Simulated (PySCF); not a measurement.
## [Hg(CH3)3]− at several levels of theory

Computed with PySCF 2.14.0 (density fitting, no spin-orbit coupling) at the geometry relaxed with PBE0:

```xyz
13
[Hg(CH3)3]− (singlet)
Hg    0.0000    0.0000   -0.0030
C     2.2712   -0.0115    0.0052
H     2.6792    0.7054   -0.7306
H     2.6531    0.2967    0.9964
H     2.6967   -1.0060   -0.2183
C    -1.1257    1.9727    0.0052
H    -1.9505    1.9675   -0.7306
H    -1.5835    2.1493    0.9964
H    -0.4771    2.8385   -0.2183
C    -1.1456   -1.9612    0.0052
H    -0.7287   -2.6730   -0.7306
H    -1.0696   -2.4460    0.9964
H    -2.2196   -1.8324   -0.2183
```

```csv
level,basis,state,HOMO (eV),gap (eV),charge on Hg1 (e),dipole about the centre of mass (D),largest force component (eV/Å)
PBE0,"Hg def2-SVP with ECP60, C def2-SVP, H def2-SVP",singlet,-0.67,5.85,0.33,0.02,0.01
CAM-B3LYP,the same,singlet,-1.92,7.88,0.28,0.01,0.04
PBE,the same,singlet,0.47,4.04,0.20,0.02,0.25
```

Charges are Mulliken's, which hang on the basis. The relaxation used the grid (50, 194), these runs (75, 302) or, all-electron (x2c bases, spin-free X2C Hamiltonian), (99, 590).

What does PBE0 with Hg def2-TZVP with ECP60, C def2-TZVP, H def2-TZVP give here?

state singlet, HOMO (eV) -0.86, gap (eV) 5.14, charge on Hg1 (e) 0.76, dipole about the centre of mass (D) 0.01, largest force component (eV/Å) 0.29. Time: 32 s on 2 threads of AMD EPYC 7R43 64-Core Processor (Zen 3), with other jobs on the host, from free ions and atoms.

In the first row's basis the gap widens with exact exchange: 4.0 eV for PBE (none); 5.8 eV for PBE0 (a fixed share); 7.9 eV for CAM-B3LYP (rising or full at long range).

A frequency check found unstable modes (3, the lowest at -24 cm⁻¹), so the relaxed geometry is a saddle point, or these are noise.

The highest filled level of some runs lies above zero, as often for anions with such functionals and bases.
